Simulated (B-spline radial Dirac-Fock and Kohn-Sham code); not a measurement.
Method: Dirac-Fock orbitals of the configuration average with a finite nucleus. Computed with a radial B-spline solver.

**Question.** This computed X-ray form factor belongs to an atom or ion in its tabulated ground configuration. Which?

```tsv
sin θ/λ (Å⁻¹)	f₀
0.15	7.994
0.25	7.984
0.35	7.970
0.4	7.960
0.45	7.950
0.7	7.879
2	7.087
3	6.147
4	5.119
```

**Answer.** Os⁶⁸⁺, with 8 electrons in [He] 2s2 2p4. f₀ tends to the number of electrons as s goes to zero, which the first rows give only roughly, and the rate of fall reflects the nuclear charge, 76.

**Question.** This computed X-ray form factor belongs to an atom or ion in its tabulated ground configuration. Which?

```
sin θ/λ (Å⁻¹)      f₀
         0.15  44.402
          0.7  25.952
          0.9  21.184
          1.2  17.045
          1.6  13.566
          1.8  11.992
            2  10.516
          3.5   5.080
            4   4.505
```

**Answer.** Nd¹⁴⁺, with 46 electrons in [Kr] 4d10. f₀ tends to the number of electrons as s goes to zero, which the first rows give only roughly, and the rate of fall reflects the nuclear charge, 60.

**Question.** This computed X-ray form factor belongs to an atom or ion in its tabulated ground configuration. Which?

```
sin θ/λ (Å⁻¹)      f₀
         0.14  10.996
         0.17  10.994
          0.2  10.991
         0.25  10.986
         0.54  10.936
         0.66  10.904
         1.74  10.372
         2.12  10.097
         5.63   6.928
```

**Answer.** Mt⁹⁸⁺, with 11 electrons in [Ne] 3s1. f₀ tends to the number of electrons as s goes to zero, which the first rows give only roughly, and the rate of fall reflects the nuclear charge, 109.
